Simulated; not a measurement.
Species: Mt I. Configuration: [Rn] 5f14 6d7 7s2 (a chosen configuration; the ground configuration is not known). Method: scalar-relativistic Kohn-Sham, LDA (Slater exchange, VWN5 correlation), spin-polarised, spherical densities, point nucleus; open shells are filled with parallel spins first (spin-orbit coupling, left out, can overturn this in heavy ions); computed with a radial shooting solver on a logarithmic mesh with Libxc functionals. Some entries of the table are withheld. Estimate them.

| orbital | occ. | eigenvalue (hartree) | <r> (bohr) |
|---|---|---|---|
| 1s up | 1 | -6596.743 | 0.01026 |
| 1s down | 1 | -6596.743 | 0.01026 |
| 2s up | 1 | -1325.177 | 0.04314 |
| 2s down | 1 | -1325.174 | 0.04314 |
| 2p up | 3 | -1008.505 | 0.04308 |
| 2p down | 3 | -1008.503 | 0.04308 |
| 3s up | 1 | -352.0443 | 0.1125 |
| 3s down | 1 | -352.0428 | 0.1125 |
| 3p up | 3 | -267.3886 | 0.1217 |
| 3p down | 3 | -267.3871 | 0.1217 |
| 3d up | 5 | -214.2727 | 0.1120 |
| 3d down | 5 | -214.2705 | 0.1120 |
| 4s up | 1 | -98.75811 | 0.2402 |
| 4s down | 1 | -98.75550 | 0.2402 |
| 4p up | 3 | -71.40304 | 0.2685 |
| 4p down | 3 | -71.40051 | 0.2685 |
| 4d up | 5 | -51.18932 | 0.2772 |
| 4d down | 5 | -51.18643 | 0.2772 |
| 4f up | 7 | -31.97149 | 0.2640 |
| 4f down | 7 | -31.96876 | 0.2640 |
| 5s up | 1 | -24.77405 | 0.4767 |
| 5s down | 1 | -24.76846 | 0.4767 |
| 5p up | 3 | -15.74270 | 0.5508 |
| 5p down | 3 | -15.73735 | 0.5508 |
| 5d up | 5 | -8.48537 | 0.6253 |
| 5d down | 5 | -8.47934 | 0.6251 |
| 6s up | 1 | -4.18093 | 0.9959 |
| 6s down | 1 | -4.15615 | 0.9933 |
| 6p up | 3 | -1.88603 | 1.261 |
| 6p down | 3 | -1.84284 | 1.256 |
| 5f up | 7 | -1.84009 | 0.7771 |
| 5f down | 7 | -1.82761 | 0.7746 |
| 7s up | 1 | -0.32677 | (1) |
| 7s down | 1 | -0.28783 | (2) |
| 6d up | 5 | (3) | (4) |
| 6d down | 2 | (5) | (6) |
| 7p up | 0 | -0.04710 | 4.548 |
| 7p down | 0 | -0.03501 | 4.906 |

Answer. 
(1) 7s up <r> (bohr): 2.642
(2) 7s down <r> (bohr): 2.717
(3) 6d up eigenvalue (hartree): -0.24535
(4) 6d up <r> (bohr): 1.969
(5) 6d down eigenvalue (hartree): -0.19448
(6) 6d down <r> (bohr): 2.016

Timing: the run behind this took 0.43 s of wall time on one thread (processor not recorded).
